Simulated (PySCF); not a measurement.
A run with a changed setting

The sound run of [Pb(OH)3]+ (singlet) uses PySCF 2.14.0, RKS r2SCAN, Pb def2-SVP with ECP60, O def2-SVP, H def2-SVP; non-relativistic Hamiltonian with scalar-relativistic core potentials where named; density fitting; no spin-orbit coupling, grid (50, 194), threshold 1e-8 and 55 cycles at the relaxed geometry. This run, with dm0 from free metal ions and neutral atoms, differs:

```python
mol = gto.M(atom='''
Pb    -0.00000    -0.00000     0.06445
O      2.02174    -0.34755     0.06599
H      2.51127     0.50178     0.06545
O     -0.70989     1.92465     0.06599
H     -1.69019     1.92393     0.06545
O     -1.31185    -1.57710     0.06599
H     -0.82108    -2.42572     0.06545''',
    basis={'Pb': 'def2-SVP', 'O': 'def2-SVP', 'H': 'def2-SVP'},
    ecp={'Pb': 'def2-SVP'},
    charge=2, spin=0)
mf = dft.RKS(mol, xc='R2SCAN')
mf.grids.atom_grid = (50, 194)
mf = mf.density_fit()  # fitting sets: Pb def2-universal-JKFIT, O def2-universal-JKFIT, H def2-universal-JKFIT
mf.conv_tol = 1e-08; mf.max_cycle = 80
mf.kernel(dm0)
```

Task: What was changed, and how did it end?

Result: The charge was changed. The program refused it. The cycle limit differs too. These settings are unsound on purpose: the numbers aren't the compound's.
```
RuntimeError: Electron number 47 and spin 0 are not consistent
Note mol.spin = 2S = Nalpha - Nbeta, not 2S+1
```

Run from Python with OMP_NUM_THREADS=2; the lines above give its settings.

No frequency check is given that shows the relaxed geometry to be a minimum.

Time and hardware: one of the runs behind this, made with PySCF (7 atoms in its input), needed 74 s (wall time) on 2 threads of Arm Neoverse V1. The host was shared with other jobs, which can slow a run.
